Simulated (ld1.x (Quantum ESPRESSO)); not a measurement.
Pseudopotential generation for promethium (Pm): PAW, LDA (PZ), scalar-relativistic.

| Item | Value |
| --- | --- |
| Element | promethium (Pm) |
| Generator | ld1.x (Quantum ESPRESSO) 7.5 |
| Type | PAW |
| Functional | LDA (PZ) |
| Relativity | scalar-relativistic |
| Frozen core | [Kr] 4d10 |
| Valence charge | 15 |
| Reference configuration | 4f5 5s2 5p6 5d0 6s1.75 6p0 (charge +0.25) |
| Partial waves | 5s (bound): rcut 2.40, rcutus 2.55 bohr; 6s (bound): rcut 2.40, rcutus 2.55 bohr; 5p (bound): rcut 3.05, rcutus 3.45 bohr; 6p (bound, empty): rcut 3.05, rcutus 3.45 bohr; 5d (bound, empty): rcut 2.25, rcutus 3.10 bohr; 5d channel at 0.45 Ry: rcut 2.25, rcutus 3.10 bohr; 4f (bound): rcut 1.00, rcutus 1.05 bohr; 4f channel at 0.05 Ry: rcut 1.00, rcutus 1.05 bohr |
| Local potential | all-electron potential smoothed inside 1.30 bohr (lloc = -2) |
| Core correction | Bessel-smoothed model core inside 0.60 bohr |
| Augmentation charge | BESSEL, radius 0.95 bohr |

All-electron outer shells of the reference configuration (LDA (PZ), scalar-relativistic, ld1.x):

| shell | level (eV) | outermost node (bohr) | outermost maximum (bohr) |
| --- | --- | --- | --- |
| 4p | -237.57 | 0.31 | 0.58 |
| 4d | -124.05 | 0.29 | 0.60 |
| 5s | -43.41 | 0.70 | 1.29 |
| 5p | -24.17 | 0.75 | 1.46 |
| 6s | -4.84 | 1.73 | 3.63 |
| 4f | -3.75 | – | 0.64 |
| 5d | -3.24 | 0.86 | 2.20 |
| 6p | -2.24 | 2.09 | 4.78 |

Results:

```
Ghost test                                : ghost state, extra bound levels that the all-electron valence spectrum of the same l lacks: d at -2.52 eV (p not tested); a true bound ghost makes a file unfit for plane-wave use (spherical-Bessel basis up to 400 Ry, 20 bohr box)
Configuration tests                       : test run stopped at test 1 of 9 (negative rho)
Lowest eigenvalue of the overlap operator : -0.78 (p channel); it is negative, so in a basis up to 400 Ry S is not positive definite and the file is unfit for use
```

Note: ghost state, extra bound levels that the all-electron valence spectrum of the same l lacks: d at -2.52 eV (p not tested). A true bound ghost makes a file unfit for plane-wave use. Its overlap operator is not positive definite in a basis up to 400 Ry (lowest eigenvalue p -0.78), so the file is unfit for use: the generalised eigenproblem breaks down once the basis is large enough, and its test numbers describe a broken file.

Generation and tests took about 2.9 s on one core of a shared server CPU.
